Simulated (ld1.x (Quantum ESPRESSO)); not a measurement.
**astatine, TM: configuration errors across variants**

astatine (At), norm-conserving Troullier–Martins (Kleinman–Bylander form), made with ld1.x (Quantum ESPRESSO) 7.5 (PBE, fully relativistic). Core [Xe] 4f14 5d10, reference 6s2 6p4 (charge +1). Waves: 6p (bound): rc 1.80 bohr; 6d channel at 0.3 Ry: rc 1.65 bohr; 6s (bound): rc 1.40 bohr. Local part: the s channel. Core correction: none.

Open shells are filled in proportion to 2j + 1 (rel_dist='average').

All-electron excitation energies from the reference (eV): (1) 6s2 6p5 -10.698; (2) 6s2 6p3 18.935; (3) 6s2 6p2 46.828; (4) 6s2 6p5.3 -12.439; (5) 6s1 6p6 1.812; (6) 6s1 6p5 13.181; (7) 6s2 6p1 84.251.

1 further variants failed, have other tests or too few solved ones, and are left out.

A true bound ghost makes a file unfit for plane-wave use even where its test errors are small: the radial tests pick states by their node count and pass the ghost by.

Errors AE − PS in meV (a dash: test not solved or not reliable):

| change | (1) | (2) | (3) | (4) | (5) | (6) | (7) | bound ghosts |
| --- | --- | --- | --- | --- | --- | --- | --- | --- |
| base | +0.7 | -0.1 | +3.8 | +1.4 | +29 | +23 | +42 | d3/2, d5/2 |
| wave 6d channel at 0.3 Ry: rc 1.65 bohr becomes 6d channel at 0.3 Ry: rc 2.40 bohr | +0.7 | -0.1 | +3.8 | +1.4 | +29 | +23 | +42 | none |
| core correction a·sin(br)/r model core inside 1.34 bohr | -2.8 | -9.4 | -57 | -3.8 | -21 | -28 | -186 | d3/2, d5/2 |
| wave 6p (bound): rc 1.80 bohr becomes 6p (bound): rc 1.66 bohr | +0.4 | -0.7 | -0.7 | +1.0 | +34 | +29 | +25 | p3/2, p1/2, d3/2, d5/2 |
| wave 6s (bound): rc 1.40 bohr becomes 6s (bound): rc 1.16 bohr | +95 | +85 | +135 | +112 | +129 | +65 | +274 | p3/2, p1/2, d3/2, d5/2, s (extra level of the local part) |
| wave 6d channel at 0.3 Ry: rc 1.65 bohr becomes 6d channel at 0.07 Ry: rc 1.65 bohr | +0.7 | -0.1 | +3.8 | +1.4 | +29 | +23 | +42 | d3/2, d5/2 |

(1) Give the same row for: local potential all-electron potential smoothed inside 1.40 bohr (lloc = -1).

Results:

(1) -3.9, -7.4, -30, -5.6, +28, +19, -40; bound ghosts: d3/2, s, d5/2, p3/2, p1/2.

Cost: 7 timed runs behind this needed 2.1 to 3.1 s of wall time each (median 2.2 s), on one thread (processor not recorded).
